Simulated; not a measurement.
C₉H₁₆B, a doped cluster cut from the lattice of diamond (B on a surface site). Charge 0, multiplicity 2. Geometry PBE-D4/def2-SVP; atoms count from 1.

```xyz
26

C     1.339   -0.605   -0.519
B    -1.241   -0.579   -1.004
C     0.143    1.527    0.066
C    -0.309   -0.557    1.430
C     1.471    0.932   -0.441
C    -0.973    1.313   -0.912
C     0.243   -0.960   -1.528
C     1.004   -1.159    0.883
C    -1.498   -0.949    0.537
C    -0.186    0.983    1.470
H     2.321   -1.016   -0.846
H    -2.179   -0.678   -1.792
H     0.271    2.640    0.141
H    -0.461   -0.916    2.472
H     1.723    1.350   -1.439
H     2.295    1.214    0.249
H    -0.768    1.600   -1.959
H    -1.990    1.587   -0.575
H     0.484   -0.583   -2.544
H     0.147   -2.073   -1.626
H     0.922   -2.266    0.843
H     1.840   -0.930    1.580
H    -1.633   -2.059    0.555
H    -2.450   -0.538    0.939
H     0.616    1.285    2.177
H    -1.131    1.433    1.842
```

Single mean-field runs in def2-TZVP are fitted with def2-universal-jkfit.

Problem. Estimate the Mulliken populations from the PBE0/def2-TZVP orbitals of the program.

Solution. 
```
atom  charge (e)  spin (α − β)
  C1        0.13          0.00
  B2       -0.17          0.16
  C3        0.09         -0.03
  C4        0.13          0.00
  C5       -0.31          0.02
  C6       -0.23          0.61
  C7       -0.32          0.05
  C8       -0.30          0.00
  C9       -0.32          0.01
 C10       -0.31          0.01
 H11        0.08          0.01
 H12        0.00          0.01
 H13        0.10          0.07
 H14        0.08          0.00
 H15        0.11          0.00
 H16        0.11          0.00
 H17        0.14         -0.01
 H18        0.15          0.00
 H19        0.11          0.00
 H20        0.12          0.05
 H21        0.10          0.00
 H22        0.10          0.00
 H23        0.11          0.04
 H24        0.11          0.00
 H25        0.11          0.00
 H26        0.11          0.00
```
Mulliken values and Mayer orders depend strongly on the basis.

Problem. Where does the spin sit?

Solution. Summed by element: C 0.67, B 0.16, H 0.16, of 1 unpaired in all. Largest on single atoms: C6 0.61, B2 0.16, H13 0.07.

Problem. And the Mayer bond orders between bonded heavy atoms (over 0.3)?

Solution. C1–C5 0.98 (1.55 Å); C1–C7 0.99 (1.53 Å); C1–C8 1.00 (1.54 Å); B2–C6 0.52 (1.91 Å); B2–C7 1.00 (1.62 Å); B2–C9 1.04 (1.61 Å); C3–C5 1.00 (1.54 Å); C3–C6 1.06 (1.50 Å); C3–C10 1.01 (1.54 Å); C4–C8 1.00 (1.54 Å); C4–C9 0.98 (1.54 Å); C4–C10 0.99 (1.55 Å).
